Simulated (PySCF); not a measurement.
Ranking problems on computed properties.

All species are isolated and taken at one optimised geometry, non-relativistic unless stated. Electronic properties by PySCF.

Dipoles, sizes and rotational constants follow the conformer. The torsions of the flexible species, by atom-mapped SMILES:
- `[CH3:1][c:2]1[n:3][nH:4][c:5]([CH:6]([CH3:7])[CH3:8])[n:9]1`: N4–C5–C6–C7 -69°
- `[CH3:1][O:2][C:3](=[O:4])[C@@H:5]1[CH2:6][O:7]1`: C1–O2–C3–O4 -2°, O2–C3–C5–C6 38°
- `[N:1]#[C:2][S:3][c:4]1[cH:5][cH:6][cH:7][s:8]1`: C2–S3–C4–C5 0°
- `[OH:1][CH2:2][CH:3]([F:4])[F:5]`: O1–C2–C3–F4 69°, H–O1–C2–C3 -63°
- `[O:1]=[CH:2][C:3](=[O:4])[SiH2:5][C@@H:6]([SiH3:7])[S:8][SiH3:9]`: O1–C2–C3–O4 114°, C2–C3–Si5–C6 69°, C3–Si5–C6–Si7 60°, Si5–C6–S8–Si9 135°
- `[CH3:1][P:2]([CH3:3])/[CH:4]=[CH:5]\[P@@H:6]([CH3:7])=[O:8]`: C1–P2–C4–C5 -160°, C4–C5–P6–C7 163°
- `[CH3:1][CH2:2][c:3]1[n:4][n:5][n:6]([CH3:7])[c:8]1[CH3:9]`: C1–C2–C3–N4 -98°
- `[CH3:1][C:2]([CH3:3])([CH3:4])[n:5]1[cH:6][cH:7][n:8][n:9]1`: C1–C2–N5–C6 -121°
- `[CH:1]#[C:2][Si@:3]1([CH3:4])[CH2:5][C@H:6]([CH:7]([F:8])[F:9])[CH2:10]1`: C5–C6–C7–F8 -176°
- `[CH2:1]=[C:2]1[CH2:3][O:4][Si@@:5]1([O:6][SiH3:7])[S:8][SiH3:9]`: O4–Si5–O6–Si7 125°, O4–Si5–S8–Si9 20°
- `[CH3:1][CH2:2][c:3]1[n:4][n:5]([CH3:6])[n:7][c:8]1[CH3:9]`: C1–C2–C3–N4 -91°

The conformers of `C[C@@H]1CC[P@@H](=S)[C@@H]1C` aren't listed.

(1) Rank by HOMO energy, lowest first (PBE0/pcSseg-1 at GFN2-xTB geometries).
A. `OCC(F)F`
B. `[P@H]1(CC[C@H]([C@H]1C)C)=S`
C. `N#CSC1=CC=CS1`
D. `COC(=O)[C@@H]1CO1`
E. `O=CC(=O)[SiH2][C@@H]([SiH3])S[SiH3]`
F. `Cc1n[nH]c(C(C)C)n1`

(2) Rank by smallest rotational constant, highest first (GFN2-xTB).
A. `O=C([C@@H]1CO1)OC`
B. `c1cc(sc1)SC#N`
C. `CC(C)(C)n1ccnn1`
D. `CCc1nnn(C)c1C`
E. `CP(C)/C=C\[P@@H](C)=O`
F. `O=CC(=O)[SiH2][C@@H]([SiH3])S[SiH3]`
G. `OCC(F)F`

(3) Rank by HOMO–LUMO gap, highest first (PBE0/pcSseg-1 at GFN2-xTB geometries).
A. `C#C[Si@]1(C)C[C@H](C(F)F)C1`
B. `O=CC(=O)[SiH2][C@@H]([SiH3])S[SiH3]`
C. `OCC(F)F`
D. `CCc1nnn(C)c1C`
E. `C[C@@H]1CC[P@@H](=S)[C@@H]1C`

(4) Rank by dipole moment, highest first (PBE0/pcSseg-1 at GFN2-xTB geometries).
A. `CC(C)(C)n1ccnn1`
B. `n1(nc(CC)c(C)n1)C`
C. `N#CSc1cccs1`
D. `Cc1n[nH]c(C(C)C)n1`
E. `CCC1=C(C)N(C)N=N1`
F. `C=C1CO[Si@@]1(O[SiH3])S[SiH3]`
G. `C#C[Si@]1(C[C@H](C1)C(F)F)C`

(5) Give the two extremes of that set in atomic units.

Results:

(1) A (-8.41 eV), D (-7.99 eV), F (-7.13 eV), C (-6.92 eV), E (-6.77 eV), B (-6.36 eV).

(2) G (2.832 GHz), A (1.618 GHz), C (1.172 GHz), D (0.970 GHz), B (0.795 GHz), E (0.736 GHz), F (0.446 GHz).

(3) C (9.73 eV), A (7.65 eV), D (7.14 eV), E (6.83 eV), B (4.33 eV).

(4) E (4.88 D), A (4.69 D), C (3.52 D), G (3.09 D), D (2.73 D), F (1.16 D), B (0.12 D).

(5) `CCc1nn(C)nc1C`: 0.05 au; `CCc1nnn(C)c1C`: 1.92 au.

Run times: 12 timed runs behind this (PBE0/pcSseg-1 NMR shielding; inputs of 9 to 21 atoms) needed 5.9 s to 2.4 min of wall time each (median 41 s), on one thread of various Arm Neoverse and Intel Xeon processors (where recorded). Some hosts were shared with other jobs.
